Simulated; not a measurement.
Values are calculated unless marked as measured or tabulated.
Species: I3+. Configuration: [Kr] 4d10 5s2 5p2. Level of theory: scalar-relativistic Kohn-Sham, LDA (Slater exchange, Perdew-Wang correlation), spin-polarised, spherical densities, finite nucleus; open shells are filled with parallel spins first (spin-orbit coupling, left out, can overturn this in heavy ions); Fermi nuclear charge, rms radius 4.75 fm (a radial shooting solver on a logarithmic mesh with Libxc functionals).

Unscreened Slater integrals over Kohn-Sham orbitals (hartree). They are taken over the spin-up orbitals. Empty in this configuration: 6s.

integral      value
F0(5p,5p)   0.42811
F2(5p,5p)   0.23343
F0(5p,5s)   0.45590
G1(5p,5s)   0.30618
F0(5p,4d)   0.53063
F2(5p,4d)   0.15479
G1(5p,4d)  0.049650
G3(5p,4d)  0.046427
F0(5p,4p)   0.53978
F2(5p,4p)   0.13402
G0(5p,4p)  0.026896
G2(5p,4p)  0.034572
F0(5p,6s)   0.28049
G1(5p,6s)  0.030349
F0(5s,5s)   0.49225
F0(5s,4d)   0.59791
G2(5s,4d)  0.076484
F0(5s,4p)   0.61040
G1(5s,4p)  0.045002
F0(5s,6s)   0.28741
G0(5s,6s)  0.018250
F0(4d,4d)   0.98295
F2(4d,4d)   0.49687
F4(4d,4d)   0.32954
F0(4d,4p)    1.0509
F2(4d,4p)   0.53335
G1(4d,4p)   0.67898
G3(4d,4p)   0.42046
F0(4d,6s)   0.31062
G2(4d,6s)  0.014466
F0(4p,4p)    1.1352
F2(4p,4p)   0.59499
F0(4p,6s)   0.31375
G1(4p,6s)  0.010149
F0(6s,6s)   0.23372

Derived for the open shells (J is the average intra-shell exchange parameter used in DFT+U). 5p: J = F2/5 = 0.04669 hartree.

Run time: the calculation behind this took 0.2 s of wall time on one thread of Arm Neoverse V2. The host was shared with other jobs, which can slow a run.
